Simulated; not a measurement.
Intended: Br$_{4}$Zr, charge -1, doublet, geometry from GFN2-xTB (such geometries of metal compounds can be far from the true shape) (the multiplicity is a formal guess) (core potentials on Zr) (a gas-phase anion, which may not be bound at this level), SVWN5/def2-SV(P).

The input:
Input:
```yaml
crystal:
  periodic: [false, false, false]
  atoms:
    - {symbol: Zr, position: [-0.00000000, 0.00000000, 0.00000000]}
    - {symbol: Br, position_ang: [2.01016966, -0.54772559, -1.47814287]}
    - {symbol: Br, position_ang: [0.77446030, 0.29146447, 2.41680604]}
    - {symbol: Br, position_ang: [-1.08960266, 2.16321441, -0.81176424]}
    - {symbol: Br, position_ang: [-1.69502729, -1.90695329, -0.12689892]}
basis:
  gaussian:
    orbitals: def2-SV_P_.json
hamiltonian:
  xc: {name: SVWN5}
total_charge: -1
magnetization: {spin_polarized: true, initial_magnetization: 1}
```
The basis file holds def2-SV(P) in the JSON format of the Basis Set Exchange.

Output, abridged:

```
Error: invalid value for `crystal.atoms`: an atom of a molecule in open space has symbol and position_ang alone
```

**Question.** Why isn't this the intended calculation, and what should change?

**Answer.** position was typed without its unit. The program stops before any SCF cycle: `Error: invalid value for 'crystal.atoms': an atom of a molecule in open space has symbol and position_ang alone`. Mend: position_ang.
```diff
   atoms:
-    - {symbol: Zr, position: [-0.00000000, 0.00000000, 0.00000000]}
+    - {symbol: Zr, position_ang: [-0.00000000, 0.00000000, 0.00000000]}
```
The mended run converges to -10328.49220 Eh.
